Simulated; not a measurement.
# Nudged elastic band run: ClH5Sn

Input file:

```yaml
crystal:
  periodic: [false, false, false]
  atoms:
    - { symbol: Sn, position_ang: [0.414026, 0.0, -0.0994] }
    - { symbol: Cl, position_ang: [0.577232, 0.0, 2.269868] }
    - { symbol: H, position_ang: [2.02513, 0.0, -0.667426] }
    - { symbol: H, position_ang: [-0.434106, 1.423803, -0.509374] }
    - { symbol: H, position_ang: [-0.434106, -1.423803, -0.509374] }
    - { symbol: H, position_ang: [-3.110533, 0.0, 1.150393] }
    - { symbol: H, position_ang: [-2.59344, 0.0, 1.683112] }
basis:
  gaussian: { orbitals: def2-mTZVP }
hamiltonian:
  xc: b3lyp
  dispersion: d4
neb:
  order_check: false
  images: 5
  f_tol: 0.05
  max_iterations: 60
  final_atoms:
    - { symbol: Sn, position_ang: [-0.17817367, 0.0, -0.65745807] }
    - { symbol: Cl, position_ang: [-1.37043815, 0.0, 3.90210473] }
    - { symbol: H, position_ang: [1.49884832, 0.0, -0.32468758] }
    - { symbol: H, position_ang: [-0.62151346, 1.406087, -1.52314557] }
    - { symbol: H, position_ang: [-0.62151346, -1.406087, -1.52314557] }
    - { symbol: H, position_ang: [-1.02678608, 0.0, 0.84135634] }
    - { symbol: H, position_ang: [-1.2362205, 0.0, 2.60277473] }
  initial_path:
    images:
      - { positions_ang: [[0.414026, 0.0, -0.0994], [0.577232, 0.0, 2.269868], [2.02513, 0.0, -0.667426], [-0.434106, 1.423803, -0.509374], [-0.434106, -1.423803, -0.509374], [-3.110533, 0.0, 1.150393], [-2.59344, 0.0, 1.683112]] }
      - { positions_ang: [[0.2770904, 0.0, -0.06510894], [0.3796237, 0.0, 2.43438169], [1.89939676, 0.0, -0.63319389], [-0.56017486, 1.42246867, -0.53341568], [-0.56017486, -1.42246867, -0.53341568], [-2.71936218, 0.0, 0.9781164], [-2.27219597, 0.0, 1.67043511]] }
      - { positions_ang: [[0.14015481, 0.0, -0.03081787], [0.1820154, 0.0, 2.59889539], [1.77366352, 0.0, -0.59896179], [-0.68624371, 1.42113433, -0.55745737], [-0.68624371, -1.42113433, -0.55745737], [-2.32819136, 0.0, 0.80583979], [-1.95095193, 0.0, 1.65775821]] }
      - { positions_ang: [[0.00321921, 0.0, 0.00347319], [-0.01559291, 0.0, 2.76340908], [1.64793028, 0.0, -0.56472968], [-0.81231257, 1.4198, -0.58149905], [-0.81231257, -1.4198, -0.58149905], [-1.93702054, 0.0, 0.63356319], [-1.6297079, 0.0, 1.64508132]] }
      - { positions_ang: [[-0.05724508, 0.0, -0.21683723], [-0.46720799, 0.0, 3.1429743], [1.59823629, 0.0, -0.48471565], [-0.74871287, 1.415229, -0.89538122], [-0.74871287, -1.415229, -0.89538122], [-1.63360906, 0.0, 0.70282757], [-1.49854543, 0.0, 1.96431246]] }
      - { positions_ang: [[-0.11770938, 0.0, -0.43714765], [-0.91882307, 0.0, 3.52253951], [1.54854231, 0.0, -0.40470162], [-0.68511316, 1.410658, -1.2092634], [-0.68511316, -1.410658, -1.2092634], [-1.33019757, 0.0, 0.77209195], [-1.36738297, 0.0, 2.28354359]] }
      - { positions_ang: [[-0.17817367, 0.0, -0.65745807], [-1.37043815, 0.0, 3.90210473], [1.49884832, 0.0, -0.32468758], [-0.62151346, 1.406087, -1.52314557], [-0.62151346, -1.406087, -1.52314557], [-1.02678608, 0.0, 0.84135634], [-1.2362205, 0.0, 2.60277473]] }
```

Run as:

```bash
$ dft run input.yaml --threads 1 --pin off --max-ram 2048MiB --backend cpu --events-out ev --progress --plain --runs-dir out
```

Output, in part (warnings, iteration lines, the closing report on the highest movable image, with atoms numbered from 0):

```
NEB end point (image 0): max|allowed force component| = 1.477e-2 eV/Å (the criterion of neb.relax_end_points is 1.000e-2)
NEB end point (image 6): max|allowed force component| = 2.208e-3 eV/Å (the criterion of neb.relax_end_points is 1.000e-2)
NEB iter   1: max|band force component| = 4.454e0 eV/Å  barrier→ = 2.6433 eV  barrier← = 1.8364 eV  Δτ_max = 0.2000 Å  (177 SCF iters)
NEB iter   2: max|band force component| = 3.639e0 eV/Å  barrier→ = 2.1615 eV  barrier← = 1.3546 eV  Δτ_max = 0.2000 Å  (138 SCF iters)
NEB iter   3: max|band force component| = 1.384e0 eV/Å  barrier→ = 2.0399 eV  barrier← = 1.2330 eV  Δτ_max = 0.2000 Å  (136 SCF iters)
NEB iter   4: max|band force component| = 1.023e0 eV/Å  barrier→ = 2.1276 eV  barrier← = 1.3208 eV  Δτ_max = 0.2000 Å  (140 SCF iters)
NEB iter   5: max|band force component| = 6.796e-1 eV/Å  barrier→ = 2.1260 eV  barrier← = 1.3191 eV  Δτ_max = 0.1120 Å  (137 SCF iters)
NEB iter   6: max|band force component| = 7.061e-1 eV/Å  barrier→ = 2.0784 eV  barrier← = 1.2715 eV  Δτ_max = 0.0565 Å  (138 SCF iters)
NEB iter   7: max|band force component| = 5.320e-1 eV/Å  barrier→ = 2.0246 eV  barrier← = 1.2178 eV  CI = image 3  Δτ_max = 0.1122 Å  (134 SCF iters)
NEB iter   8: max|band force component| = 4.128e-1 eV/Å  barrier→ = 2.1215 eV  barrier← = 1.3146 eV  CI = image 3  Δτ_max = 0.1121 Å  (134 SCF iters)
NEB iter   9: max|band force component| = 1.822e-1 eV/Å  barrier→ = 2.1189 eV  barrier← = 1.3120 eV  CI = image 3  Δτ_max = 0.0228 Å  (130 SCF iters)
NEB iter  10: max|band force component| = 1.213e-1 eV/Å  barrier→ = 2.1179 eV  barrier← = 1.3110 eV  CI = image 3  Δτ_max = 0.0127 Å  (119 SCF iters)
NEB iter  11: max|band force component| = 2.613e-2 eV/Å  barrier→ = 2.1176 eV  barrier← = 1.3108 eV  CI = image 3  Δτ_max = 0.0000 Å  (240 SCF iters)
Total energy: -18436.30854750 eV, -677.5218425418 hartree
Atom 0 at    -0.243045    -0.000000    -0.226684 Å, force    -0.000218     0.000000    -0.006539 eV/Å
Atom 1 at     0.010319     0.000000     2.732302 Å, force     0.003489     0.000000    -0.011823 eV/Å
Atom 2 at     1.443782    -0.000000     0.000486 Å, force    -0.002613    -0.000000     0.002196 eV/Å
Atom 3 at    -0.798280     1.449684    -0.944820 Å, force     0.005083    -0.011736     0.001706 eV/Å
Atom 4 at    -0.798280    -1.449684    -0.944820 Å, force     0.005083     0.011736     0.001706 eV/Å
Atom 5 at    -1.836595    -0.000000     0.958641 Å, force    -0.001884     0.000000     0.004605 eV/Å
Atom 6 at    -1.333697    -0.000000     1.742695 Å, force    -0.008941    -0.000000     0.008148 eV/Å
Dipole moment:    -0.130071     0.000000    -0.922844 e Å
```

It converged. Neighbouring images differ by up to 1.3 eV, so the band resolves the path poorly. A vibrational analysis at the climbing image gives 2 clearly imaginary modes (1073i, 139i cm⁻¹): a point of higher order, so a lower path passes nearby. The orbitals stay closed-shell, which can raise the energy where a bond breaks towards radicals; this wasn't checked here.

Final band (atoms are numbered from 1 in the order of the input):

| image | path coordinate (Å) | energy (kcal/mol) | Sn1–Cl2 (Å) | H6–H7 (Å) | Sn1–H6 (Å) |
| --- | --- | --- | --- | --- | --- |
| 0 | 0.00 | 0.0 | 2.37 | 0.74 | 3.74 |
| 1 | 0.82 | 2.2 | 2.39 | 0.74 | 3.03 |
| 2 | 1.65 | 18.5 | 2.51 | 0.75 | 2.43 |
| 3 | 2.47 | 48.8 | 2.97 | 0.93 | 1.99 |
| 4 | 3.39 | 23.9 | 3.58 | 1.51 | 1.74 |
| 5 | 4.32 | 18.8 | 4.35 | 1.83 | 1.72 |
| 6 | 5.24 | 18.6 | 4.71 | 1.77 | 1.72 |

Run time: 3 min on 1 thread of Arm Neoverse V1, with other jobs on the host, peak memory 0.15 GiB.
